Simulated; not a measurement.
`BN(C)[SiH3]` → `BN[SiH3]` + `[CH2]` (triplet)  (formal loss of a carbene)

Calculated with an electronic-structure code (gas phase, PBE0-D4/def2-TZVP geometries, no zero-point term in ΔE). CCSD(T)/CBS is the MP2 limit (def2-TZVPP, def2-QZVPP) plus CCSD(T) − MP2 in def2-TZVPP, frozen cores. This one scheme is used for every species. Functionals use def2-TZVPP. B3LYP here is the variant with VWN-RPA as its local correlation; programs differ in this. Triplets are unrestricted, without spin–orbit coupling.

`BN(C)[SiH3]`:

Z-matrix (Å, degrees):
```
C
N 1 1.458
H 1 1.090 2 109.8
H 1 1.095 2 111.1 3 120.0
H 1 1.095 2 111.1 3 -120.0
Si 2 1.751 1 115.8 3 -180.0
B 2 1.396 1 121.9 3 0.1
H 6 1.488 2 109.3 1 -58.8
H 6 1.488 2 109.3 1 58.7
H 6 1.479 2 109.3 1 180.0
H 7 1.197 2 119.3 1 180.0
H 7 1.200 2 119.3 1 -0.0
```

`BN[SiH3]`:

Z-matrix (Å, degrees):
```
Si
N 1 1.745
H 1 1.487 2 110.4
H 1 1.480 2 107.6 3 -120.5
H 1 1.487 2 110.4 3 119.0
B 2 1.399 1 126.7 3 120.4
H 2 1.011 1 116.7 3 -59.6
H 6 1.198 2 119.6 1 -180.0
H 6 1.198 2 119.0 1 -0.0
```

`[CH2]` (triplet):

```xyz
3

C     0.245   -0.047   -0.118
H     0.187    0.926    0.346
H    -0.432   -0.879   -0.228
```

| level | ΔE (kcal/mol) |
| --- | --- |
| B3LYP-D4 | 94.9 |
| r2SCANh | 89.7 |

**Question.** What does CCSD(T)/CBS give? (Estimate.)

**Answer.** The program gave: +96.2 kcal/mol. The listed levels differ from it by -1.3, -6.5 kcal/mol.

Largest T1 diagnostic among the species: 0.012.

The D4 term adds +3.0 kcal/mol with B3LYP and +1.6 kcal/mol with PBE0; it sums over pairs of atoms, weighted by their polarisabilities, and B3LYP, whose exchange is more repulsive, gets the larger term. At CCSD(T), def2-SVP lies −3.0 kcal/mol from the extrapolated value and def2-TZVPP −2.4 kcal/mol.

CCSD(T)/CBS has its own doubt, a few kJ/mol and more with outer-core shells, so smaller differences from it don't rank the levels.

Wall-clock times of runs on species here (3 to 12 atoms): CCSD(T)/def2-SVP single point (3 runs), 0.46 to 6 s each; B3LYP-D4/def2-TZVPP single point (3 runs), 0.66 to 8 s each; CCSD(T)/def2-TZVPP single point (3 runs), 1 s to 11 min each; PBE0-D4/def2-TZVP vibrational analysis (3 runs), 1.9 s to 3.8 min each. They ran on 2 to 4 threads of AMD EPYC 7R13 or Arm Neoverse V2 (where recorded). Some hosts were shared with other jobs. The program was a development build.
